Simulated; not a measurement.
Reactions of C2H3NSe (`N#CC[SeH]`).

Computed with an electronic-structure code on PBE0-D4/def2-TZVP structures; ΔE is electronic, products minus reactants. CBS: MP2 limit from def2 TZ/QZ plus the TZ coupled-cluster correction, frozen cores. This one scheme is used for every species, atoms too. Functionals use def2-TZVPP. Open shells (•) are unrestricted, without spin–orbit coupling. Spin–orbit coupling would lower the free atoms: a little for C; clearly for Se. Elements past krypton have def2 core potentials. Bonds to Ga, Se, Sn are less sure, by a few kJ/mol each and by 10 to 20 or more in all where they break to atoms, as the def2 sets lack core-valence functions. Scalar relativity is left out up to krypton. Each species was taken in one conformer, which may not be the lowest.

| reaction | CCSD(T)/CBS(def2) (eV) |
| --- | --- |
| `N#CC[SeH]` + `[F][GaH2]` → `[F][GaH][SeH]` + `CC#N` | -1.83 |
| `N#CC[SeH]` + `CCO` → `CC(O)[SeH]` + `CC#N` | ? |
| `N#CC[SeH]` + `[F][SnH]([F])[F]` → `[F][Sn]([F])([F])[SeH]` + `CC#N` | -1.49 |
| `N#CC[SeH]` + H₂O → `N#CO` + `C[SeH]` | 0.75 |
| `N#CC[SeH]` + `C[SeH]` → `C[Se]CC#N` + H₂Se | -0.20 |
| `N#CC[SeH]` → 2 C• + 3 H• + N• + Se• | ? |
| `N#CC[SeH]` + H₂ → `CC#N` + H₂Se | -0.87 |
| `N#CC[SeH]` + `B1[SiH2]S1` → `[SeH][SiH]1BS1` + `CC#N` | -1.38 |
| `N#CC[SeH]` + `CCCCCCC` → `CCCCCCCC#N` + `C[SeH]` | -0.20 |
| `N#CC[SeH]` + H₂ → `C[SeH]` + `C#N` | ? |

Problem. Fill in the missing values. (Best estimate.)

Solution. The program gave: `N#CC[SeH]` + `CCO` → `CC(O)[SeH]` + `CC#N`: -0.24 eV; `N#CC[SeH]` → 2 C• + 3 H• + N• + Se•: +28.19 eV; `N#CC[SeH]` + H₂ → `C[SeH]` + `C#N`: -0.45 eV.

Largest T1 diagnostic: 0.017, for `B1[SiH2]S1`.

Wall-clock times of runs on species here (2 to 24 atoms): PBE0-D4/def2-TZVPP single point (19 runs), 0.05 to 16 s each on 2 to 5 threads, plus one NVIDIA H100 GPU for 2 of the runs; PBE0-D4/def2-TZVP vibrational analysis (15 runs), 0.15 s to 2.3 min each on 2 to 4 threads. They ran on various AMD EPYC, Arm Neoverse and Intel Xeon processors (where recorded). Some hosts and some GPUs were shared, so the times are rough. The program was a development build.
